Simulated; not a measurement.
`C=C([SiH3])[SiH3]` + `CSBO` → `CSBO[SiH3]` + `C=C[SiH3]`  (ligand exchange at the Si–C bond)

Program: an electronic-structure code. Geometries: PBE0-D4/def2-TZVP. ΔE: electronic, gas phase. CCSD(T)/CBS adds triple-zeta CCSD(T) − MP2 to the extrapolated MP2 energy (def2 sets, frozen cores). Each species was taken in one conformer, which may not be the lowest.

```json
{"species": "`C=C([SiH3])[SiH3]`", "CCSD/def2-TZVPP energy (Eh)": "-658.92389"}
{"species": "`CSBO`", "CCSD/def2-TZVPP energy (Eh)": "-538.73537"}
{"species": "`CSBO[SiH3]`", "CCSD/def2-TZVPP energy (Eh)": "-829.01843"}
{"species": "`C=C[SiH3]`", "CCSD/def2-TZVPP energy (Eh)": "-368.67387"}
```

Q: Work out ΔE.

A: ΔE = (-829.01843) + (-368.67387) − (-658.92389) − (-538.73537) = -0.03304 Eh = -0.90 eV. CCSD(T)/CBS gives -0.88 eV.

Largest T1 diagnostic among the species: 0.013.

From PBE to PBE0 (25 % exact exchange), in def2-TZVPP and without D4, ΔE moves by −0.04 eV. In def2-TZVPP, CCSD(T) changes the Hartree–Fock value by +0.22 eV (the triples alone add +0.03 eV) and MP2 changes it by +0.22 eV.

Wall times of runs on species here (9 to 12 atoms): PBE0-D4/def2-TZVPP single point (4 runs), 1.9 to 3.4 s each; PBE0-D4/def2-TZVP vibrational analysis (3 runs), 65 s to 2.8 min each. They ran on 2 to 4 threads of Arm Neoverse V1 or Arm Neoverse V2 (where recorded). Some hosts were shared, and the program was a development build.
